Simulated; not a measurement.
Reaction (redistribution): `C[Si](Cl)(Cl)I` + `C#[C][AlH][CH3]` → `C#C[Si](C)(Cl)Cl` + `[CH3][AlH][I]`

Gas-phase electronic energies from the program, PBE0-D4/def2-TZVP geometries. CCSD(T)/CBS is the MP2 limit (def2-TZVPP, def2-QZVPP) plus CCSD(T) − MP2 in def2-TZVPP, frozen cores. This one scheme is used for every species. DFT in def2-TZVPP. HSE06 is defined as in plane-wave codes. def2 core potentials past Kr. For I outer-core shells are correlated without core-valence functions, which leaves a few kJ/mol of doubt a bond.

`C[Si](Cl)(Cl)I`:

Cartesian coordinates in Å:
```
C -0.779 -0.654 -0.326
Si 0.596 0.422 0.269
Cl 0.662 0.415 2.311
Cl 2.386 -0.277 -0.422
I 0.299 2.709 -0.497
H -0.625 -1.676 0.029
H -0.806 -0.655 -1.417
H -1.733 -0.284 0.053
```

`C#[C][AlH][CH3]`:

```xyz
9

C    -2.615    0.656    0.535
C    -1.599    0.100    0.180
Al    0.007   -0.775   -0.378
C     1.708    0.118   -0.080
H    -3.511    1.144    0.848
H    -0.133   -2.195   -1.064
H     1.744    1.065   -0.630
H     1.832    0.372    0.977
H     2.566   -0.483   -0.389
```

`C#C[Si](C)(Cl)Cl`:

```xyz
10

C    -2.410   -0.994    0.366
C    -1.269   -0.621    0.478
Si    0.445   -0.043    0.593
C     1.031    0.709   -0.985
Cl    1.622   -1.640    1.089
Cl    0.552    1.330    2.106
H    -3.419   -1.326    0.272
H     0.405    1.564   -1.246
H     2.064    1.046   -0.883
H     0.978   -0.027   -1.791
```

`[CH3][AlH][I]`:

Z-matrix (Å, degrees):
```
C
Al 1 1.940
H 1 1.091 2 112.7
H 1 1.095 2 110.3 3 121.2
H 1 1.095 2 110.3 3 -121.2
I 2 2.483 1 119.5 3 0.2
H 2 1.580 1 124.3 3 -179.8
```

```csv
level,ΔE (kJ/mol)
ωB97M-V,-52.0
HSE06,-54.5
```

(1) What does CCSD(T)/CBS give? (Best estimate.)

Largest T1 diagnostic among the species: 0.012.

## Answers

(1) The program gave: -51.9 kJ/mol. The listed levels differ from it by -0.1, -2.6 kJ/mol.

The D4 term adds +3.8 kJ/mol with B3LYP and +1.7 kJ/mol with PBE0; it sums over pairs of atoms, weighted by their polarisabilities, and B3LYP, whose exchange is more repulsive, gets the larger term. At CCSD(T), def2-SVP lies −11.0 kJ/mol from the extrapolated value and def2-TZVPP −4.4 kJ/mol. From PBE to PBE0 (25 % exact exchange), in def2-TZVPP and without D4, ΔE moves by −3.5 kJ/mol.

B3LYP here is the variant with VWN-RPA as its local correlation; programs differ in this.

CCSD(T)/CBS has its own doubt, a few kJ/mol and more with outer-core shells, so smaller differences from it don't rank the levels.

Wall-clock times of runs on species here (7 to 10 atoms): CCSD(T)/def2-SVP single point (4 runs), 2.2 to 6 s each on 2 to 4 threads; B97M-V/def2-TZVPP single point (4 runs), 5 to 12 s each on 2 to 4 threads; CCSD(T)/def2-QZVPP single point, 7.5 s on one NVIDIA H100 GPU, with 2 threads; MP2/def2-QZVPP single point (3 runs), 10 to 35 s each on 2 to 4 threads; PBE0-D4/def2-TZVP relaxation (4 runs), 13 to 29 s each on 2 to 4 threads; PBE0-D4/def2-TZVP vibrational analysis (4 runs), 68 s to 3.4 min each on 2 to 4 threads. They ran on various AMD EPYC, Arm Neoverse and Intel Xeon processors (where recorded). Some hosts and some GPUs were shared, and the program was a development build.
